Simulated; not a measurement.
Values are calculated unless marked as measured or tabulated.
Species: At XLV. Configuration: [Kr] 4d5.

Code: a radial shooting solver on a logarithmic mesh with Libxc functionals. Model: scalar-relativistic Kohn-Sham, LB94 model potential, spin-polarised, spherical densities, finite nucleus; open shells are filled with parallel spins first (spin-orbit coupling, left out, can overturn this in heavy ions); Fermi nuclear charge, rms radius 5.5391 fm.

Energy parts (eV):
| part | energy |
|---|---|
| kinetic | 676548.64 |
| electron-nucleus | -1383020.20 |
| Hartree | 127995.03 |
(The LB94 potential has no energy functional, so no total or exchange-correlation energy is given.)

Orbitals (lengths in bohr, moments of r in powers of bohr):
| orbital | occ. | eigenvalue (eV) | <1/r> |
|---|---|---|---|
| 1s down | 1 | -98257.30 | 107.3 |
| 1s up | 1 | -98257.01 | 107.3 |
| 2s up | 1 | -19554.56 | 25.24 |
| 2s down | 1 | -19552.53 | 25.25 |
| 2p up | 3 | -16957.19 | 21.90 |
| 2p down | 3 | -16955.79 | 21.91 |
| 3s up | 1 | -6319.709 | 9.435 |
| 3s down | 1 | -6318.357 | 9.423 |
| 3p up | 3 | -5579.206 | 8.484 |
| 3p down | 3 | -5577.858 | 8.474 |
| 3d up | 5 | -4871.353 | 7.936 |
| 3d down | 5 | -4867.647 | 7.930 |
| 4s up | 1 | -2835.010 | 4.452 |
| 4s down | 1 | -2825.796 | 4.465 |
| 4p up | 3 | -2567.171 | 4.074 |
| 4p down | 3 | -2557.361 | 4.084 |
| 4d up | 5 | -2289.350 | 3.806 |
| 4d down | 0 | -2280.303 | 3.819 |

The highest occupied level is 4d up at -2289.3 eV. Spin moment in Bohr magnetons: 5. Summed over all electrons, <r^2> = 2.329 bohr^2, which gives a Langevin (diamagnetic) susceptibility term of -1.84 x 10^-6 cm^3/mol. The spin density at the nucleus is -63.9 e/bohr^3 (1s 9.1, 2s -98.6, 3s 148.3, 4s -122.6). For comparison, the ionisation energy in NIST's Atomic Spectra Database is 2266 eV (theoretical). In exact Kohn-Sham theory the highest level is minus the ionisation energy, but local and semilocal functionals leave it too shallow, through self-interaction and a potential that decays too fast; potentials with the right tail come closer. The electron density at the nucleus is 3.811e+06 e/bohr^3 (large components only).

Run time: the run behind this took 0.17 s on one thread (processor not recorded).
